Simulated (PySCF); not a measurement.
C₁₀H₁₂, SMILES C=Cc1ccccc1CC (GFN2-xTB optimised geometry):

```
22

C     -2.315    -1.920    -0.617
C     -1.156    -1.743     0.003
C     -0.393    -0.494     0.000
C     -1.069     0.725     0.013
C     -0.385     1.925     0.017
C      0.999     1.924     0.009
C      1.681     0.721     0.000
C      1.009    -0.494     0.000
C      1.798    -1.772    -0.066
C      1.722    -2.394    -1.461
H     -2.842    -2.858    -0.575
H     -2.772    -1.144    -1.207
H     -0.721    -2.567     0.554
H     -2.149     0.724     0.040
H     -0.929     2.858     0.030
H      1.545     2.855     0.013
H      2.762     0.722    -0.007
H      2.842    -1.563     0.176
H      1.425    -2.489     0.669
H      2.305    -3.312    -1.501
H      0.691    -2.625    -1.720
H      2.114    -1.702    -2.203
```

Level of theory: B3LYP/def2-SVP (PySCF 2.14.0).

Q: What are the frontier orbital energies and the dipole moment?

A: HOMO-2 -8.03 eV, HOMO-1 -6.80 eV, HOMO -6.30 eV, LUMO -0.84 eV, LUMO+1 -0.08 eV; dipole moment 0.35 D.

On the same geometry PBE/def2-SVP (PySCF) gives HOMO-2 -7.09 eV, HOMO-1 -6.04 eV, HOMO -5.59 eV, LUMO -1.58 eV, LUMO+1 -0.85 eV; dipole moment 0.38 D.

Meta-Löwdin charges at B3LYP/def2-SVP: C1 -0.22, C2 -0.09, C3 0.00, C4 -0.10, C5 -0.11, C6 -0.10, C7 -0.11, C8 0.02, C9 -0.16, C10 -0.28, H11 0.10, H12 0.10, H13 0.10, H14 0.10, H15 0.10, H16 0.10, H17 0.10, H18 0.09, H19 0.09, H20 0.09, H21 0.10, H22 0.09.
